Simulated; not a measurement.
Isoelectronic series with 4 electrons, all held in the configuration [He] 2s2, which need not be the ground one along the series. Calculated with a radial shooting solver on a logarithmic mesh with Libxc functionals: non-relativistic Kohn-Sham, r2SCAN, spin-polarised, spherical densities, point nucleus; meta-GGA in the generalised Kohn-Sham scheme. Total energies (hartree) and mean radii <r> (bohr):

ion,E (hartree),2s,1s
Be,-14.64909,2.619,0.4183
Ca16+,-469.42322,0.3249,0.07669
Ni24+,-936.81710,0.2266,0.05443
Kr32+,-1564.21079,0.1740,0.04219
Ru40+,-2351.60432,0.1412,0.03444
Te48+,-3298.99777,0.1188,0.02910
Nd56+,-4406.3911,0.1026,0.02519
Er64+,-5673.7845,0.09024,0.02220
Os72+,-7101.1778,0.08055,0.01985
Po80+,-8688.5711,0.07274,0.01795
U88+,-10435.9643,0.06631,0.01638
Fm96+,-12343.3576,0.06092,0.01507

Estimate the row of Mg8+.

Answer. E (hartree) -162.02929; 2s 0.5741; 1s 0.1297.

Timing: 13 timed runs behind this took 0.05 to 0.07 s of wall time each (median 0.05 s), on one thread (processor not recorded).
